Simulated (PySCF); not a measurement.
Ionisation energy of Ac⁵⁰⁺ by level of theory

Ac⁵⁰⁺ [Kr] 4d3 (4F) → Ac⁵¹⁺ [Kr] 4d2 (3F), as a difference of total energies. Calculation: PySCF 2.14, in an uncontracted even-tempered set (18 s from 6.4 bohr⁻², ratio 2.5; 14 p from 8.3 bohr⁻², ratio 2.5; 8 d from 8.3 bohr⁻², ratio 2.5; 4 f from 35 bohr⁻², ratio 2.7; 3 g from 53 bohr⁻², ratio 2.7); scalar relativity by spin-free X2C-1e. The calculations carry no spin-orbit coupling.

| method | ionisation energy (eV) |
| --- | --- |
| UHF | 2809.8 |
| BHandHLYP | 2811.3 |
| BLYP | 2811.2 |

Spin-orbit coupling is strong in these open shells (close to jj coupling). The scalar numbers leave it out and a first-order estimate fails, so it can dominate the gap to the real levels.

Breit and QED terms and the two-electron picture change are absent.

For comparison: 2833 ± 4 eV (theoretical estimate listed by NIST; NIST Atomic Spectra Database, ionization energies).
